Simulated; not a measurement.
Am2+, configuration [Rn] 5f7 (the NIST ground configuration). Calculated with a radial shooting solver on a logarithmic mesh with Libxc functionals: scalar-relativistic Kohn-Sham, PBE, spin-polarised, spherical densities, point nucleus; open shells are filled with parallel spins first (spin-orbit coupling, left out, can overturn this in heavy ions).

Unscreened Slater integrals over Kohn-Sham orbitals (cm^-1). They are taken over the spin-up orbitals.

\begin{tabular}{lr}
integral & value \\ \hline
F0(5f,5f) & 154210 \\
F2(5f,5f) & 75328 \\
F4(5f,5f) & 48695 \\
F6(5f,5f) & 35569 \\
F0(5f,6p) & 127480 \\
F2(5f,6p) & 57617 \\
G2(5f,6p) & 40276 \\
G4(5f,6p) & 29272 \\
F0(5f,6s) & 146680 \\
G3(5f,6s) & 47668 \\
F0(5f,5d) & 184260 \\
F2(5f,5d) & 85313 \\
F4(5f,5d) & 54412 \\
G1(5f,5d) & 100040 \\
G3(5f,5d) & 61628 \\
G5(5f,5d) & 43909 \\
F0(6p,6p) & 114970 \\
F2(6p,6p) & 62827 \\
F0(6p,6s) & 126070 \\
G1(6p,6s) & 77707 \\
F0(6p,5d) & 140750 \\
F2(6p,5d) & 46118 \\
G1(6p,5d) & 13349 \\
G3(6p,5d) & 12748 \\
F0(6s,6s) & 142880 \\
F0(6s,5d) & 168380 \\
G2(6s,5d) & 29110 \\
F0(5d,5d) & 238710 \\
F2(5d,5d) & 126450 \\
F4(5d,5d) & 86182 \\
\end{tabular}

Derived for the open shells (J is the average intra-shell exchange parameter used in DFT+U). 5f: F4/F2 = 0.646, F6/F2 = 0.472, J = (286 F2 + 195 F4 + 250 F6)/6435 = 6205 cm^-1.

Timing: the calculation behind this took 0.52 s (wall time) on one thread (processor not recorded).
